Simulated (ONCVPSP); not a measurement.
# Building the ONCV potential for uranium (U) (PBE, scalar-relativistic).

ONCVPSP 4.0.1 input, shortened (lines: element, Z, core and valence counts, functional; n l f; lmax; l rc ep ncon nbas qcut; lloc lpopt rc5 dvloc0; l nproj debl; icmod fcfact rcfact), PBE, scalar-relativistic:

```
  U 92.00   13    5        4      upf
    1    0    2.00
    2    0    2.00
    2    1    6.00
    3    0    2.00
    3    1    6.00
    3    2   10.00
    4    0    2.00
    4    1    6.00
    4    2   10.00
    4    3   14.00
    5    0    2.00
    5    1    6.00
    5    2   10.00
    5    3    3.00
    6    0    2.00
    6    1    6.00
    6    2    1.00
    7    0    2.00
    3
    0    2.45    0.00    3    8    4.90
    1    2.40    0.00    4    7    6.70
    2    3.60    0.00    5   10    4.20
    3    1.85    0.00    4    9    8.30
    3    5    1.85    0.00
    0    2    1.30
    1    2    1.40
    2    1    1.40
    3    0    2.10
    3    4.25    1.30
```

All-electron outer shells of the reference configuration (PBE, scalar-relativistic, ld1.x):

```tsv
shell	level (eV)	outermost node (bohr)	outermost maximum (bohr)
5d	-98.98	0.43	0.80
6s	-47.86	0.78	1.35
6p	-23.24	0.89	1.61
7s	-4.23	1.75	3.50
5f	-3.34	0.44	1.05
6d	-2.33	1.07	2.41
```

(1) Estimate the cutoffs (Ha) at which the residual kinetic energy of the hardest occupied pseudo-wave falls to 1 and 0.1 mHa per electron.

(2) Does the potential have ghost states?

(3) Which valence shell sets the plane-wave cutoff?

Answers

(1) 30 Ha and 34 Ha.

(2) Ghosts flagged at negative energy: s at -46.4 eV; GHOST(+) flagged for p at 203.5 eV. A true bound ghost makes a file unfit for plane-wave use.

(3) 5f: 30 Ha for 1 mHa per electron, against 13 Ha for 6p.

Its largest configuration-test error is -10 meV (5f3 6s2 6p6 6d1 7s0). 2 of 4 tests not solved or not reliable.

Run time: the ONCVPSP run behind this took 7.7 s of wall time on one thread (processor not recorded).
